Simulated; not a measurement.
A set of 12 reactions (silylene extrusion), with CCSD(T)/CBS values in kJ/mol:

```tsv
reaction	ΔE
`CO[SiH](N)S` → `CON` + `[SiH]S`	551.0
`FC([SiH3])([SiH3])Cl` → `FC([SiH3])Cl` + `[SiH2]`	221.8
`BOC(O)[SiH3]` → `BOCO` + `[SiH2]`	204.9
`O/[C]([GaH2])=C/[SiH3]` → `C=[C](O)[GaH2]` + `[SiH2]`	235.8
`[SiH3][NH2+][B-](Cl)(Cl)Cl` → `[NH3+][B-](Cl)(Cl)Cl` + `[SiH2]`	262.7
`CC(F)(F)[SiH3]` → `CC(F)F` + `[SiH2]`	201.4
`CO[SiH](N)S` → `NS` + `CO[SiH]`	421.4
`[AlH2][O]C[SiH2]S` → `[AlH2][O]CS` + `[SiH2]`	302.1
`S[SiH2][SnH2][SH]` → `[SH][SnH3]` + `[SiH]S`	200.5
`C[SiH](F)[InH2]` → `C[Si]F` + `[InH3]`	212.4
`C[SiH](O)[SeH]` → `C[Si]O` + H₂Se	261.6
`NB(O)[SiH](F)F` → `NB(O)F` + `F[SiH]`	194.6
```

Computed with an electronic-structure code on PBE0-D4/def2-TZVP structures; ΔE is electronic, products minus reactants. CCSD(T)/CBS is the MP2 limit (def2-TZVPP, def2-QZVPP) plus CCSD(T) − MP2 in def2-TZVPP, frozen cores. This one scheme is used for every species. Functionals use def2-TZVPP. B3LYP here is the variant with VWN-RPA as its local correlation; programs differ in this. HSE06 is defined as in plane-wave codes. def2 core potentials past Kr. For Ga, In, Se, Sn outer-core shells are correlated without core-valence functions, which leaves a few kJ/mol of doubt a bond. Scalar relativity is left out up to krypton. Each species was taken in one conformer, which may not be the lowest. Close contacts that the SMILES don't draw, and that count in the energies: S···Al 2.54 Å in `[AlH2][O]CS`.

Question: Give the mean, mean absolute and largest difference (level minus CCSD(T)/CBS, kJ/mol) for: BLYP-D4, r2SCAN-D4, PBE0-D4, B3LYP-D4, r2SCANh-D4, ωB97X-V, B3LYP, r2SCAN0, HSE06, CAM-B3LYP, LC-ωPBE, MP2/def2-SVP, SCS-MP2/def2-QZVPP, MP2/CBS(def2). (An estimate is asked.)

Answer: Computed: 
| level | mean | mean absolute | largest |
| --- | --- | --- | --- |
| BLYP-D4 | -19.5 | 19.5 | -46.4 |
| r2SCAN-D4 | 14.3 | 14.3 | 21.5 |
| PBE0-D4 | 6.2 | 8.3 | -12.8 |
| B3LYP-D4 | -7.9 | 7.9 | -20.2 |
| r2SCANh-D4 | 15.7 | 15.7 | 20.8 |
| ωB97X-V | 5.7 | 6.4 | 11.7 |
| B3LYP | -23.9 | 23.9 | -39.2 |
| r2SCAN0 | 14.4 | 14.4 | 19.1 |
| HSE06 | -2.6 | 4.9 | -23.8 |
| CAM-B3LYP | -10.0 | 10.0 | -20.3 |
| LC-ωPBE | 10.8 | 10.8 | 16.0 |
| MP2/def2-SVP | -3.2 | 6.2 | -22.7 |
| SCS-MP2/def2-QZVPP | 4.9 | 4.9 | 13.2 |
| MP2/CBS(def2) | 21.2 | 21.2 | 34.2 |

The largest T1 diagnostic in the set is 0.016, for `[SiH]S` (customary mark 0.02).

CCSD(T)/CBS is a level of theory with its own doubt, and the functionals carry their triple-zeta basis error, so these figures describe this set and don't rank the functionals.

Wall times of runs on species here (3 to 12 atoms): BLYP-D4/def2-TZVPP single point (29 runs), 0.25 to 3.6 s each; LC-wPBE/def2-TZVPP single point (21 runs), 0.72 to 4.6 s each; B3LYP-D4/def2-TZVPP single point (29 runs), 0.3 to 11 s each; wB97X-V/def2-TZVPP single point (29 runs), 0.7 to 15 s each; PBE0-D4/def2-TZVP relaxation (29 runs), 1.3 s to 1.8 min each; PBE0-D4/def2-TZVP vibrational analysis (29 runs), 0.9 s to 4.9 min each. They ran on 2 to 4 threads of various AMD EPYC, Arm Neoverse and Intel Xeon processors (where recorded). Some hosts were shared with other jobs. The program was a development build.
